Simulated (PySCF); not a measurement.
## Calculated properties of `C=CCc1coc[n+]1C`

C7H10NO (charge +1).
SMILES with atom numbers: `[CH2:1]=[CH:2][CH2:3][c:4]1[cH:5][o:6][cH:7][n+:8]1[CH3:9]` (hydrogens: H10, H11 on C1; H12 on C2; H13, H14 on C3; H15 on C5; H16 on C7; H17, H18, H19 on C9)

Structural features include: C=C double bond and aromatic ring with oxygen.

**PBE0-D3(BJ)/def2-SVP geometry optimisation, gas phase (PySCF)**

* Point group: C1
* Rotational constants A, B, C: 3.223, 1.178, 0.934 GHz

From wB97X-D/def2-SVPD ground state and vertical TDDFT (core frozen in the response) (PySCF):

- HOMO energy: -13.33 eV
- LUMO energy: -4.09 eV
- HOMO–LUMO gap: 9.24 eV
- Lowest singlet excitation: 5.86 eV (211 nm, f = 0.060)
- Strongest line among the 6 lowest singlet transitions: S5 at 7.69 eV (161 nm, f = 0.204)
- Static isotropic polarisability: 85.0 au
- Electronic spatial extent ⟨r²⟩ about the centre of nuclear charge: 1245 bohr²

Monoisotopic mass of the ion (most abundant isotopes, electron mass counted): 124.0757 u.

The rotational constants make it an asymmetric top with κ = (2B − A − C)/(A − C) = -0.79, nearer the prolate limit (−1). The 6 singlets span 5.86 to 7.96 eV, and their oscillator strengths add up to 0.64. No computed singlet falls in the visible range (750 to 380 nm, 1.65 to 3.26 eV); S1 lies 2.60 eV above its blue end. S1 lies 3.38 eV below the HOMO–LUMO gap; its leading configuration is HOMO→LUMO, weight 0.68. The polarisability is 12.59 Å³ as a volume (1 au = 0.148185 Å³), or 1.29 au for each of the 66 electrons. The principal polarisabilities are 62.1, 85.2 and 107.6 au; their mean is the isotropic value. With B = h/(8π²I), that is 505.379 GHz u Å² over I, the principal moments of inertia are 156.8, 429.1 and 541.3 u Å² (most abundant isotopes); the inertial defect Ic − Ia − Ib is -44.6 u Å² (zero for a rigid planar frame, negative otherwise). The largest Löwdin shares of the HOMO are 0.38 on C2, 0.38 on C1 and 0.06 on C3.

For the geometry optimisation (PBE0-D3(BJ)/def2-SVP), the run took 1.7 min on Arm Neoverse V1, one thread (shared host), and the process peaked at 0.79 GiB of memory.

The values belong to the conformer `[CH2:1]=[CH:2][CH2:3][c:4]1[cH:5][o:6][cH:7][n+:8]1[CH3:9]`: C1–C2–C3–C4 126°, C2–C3–C4–C5 109°.
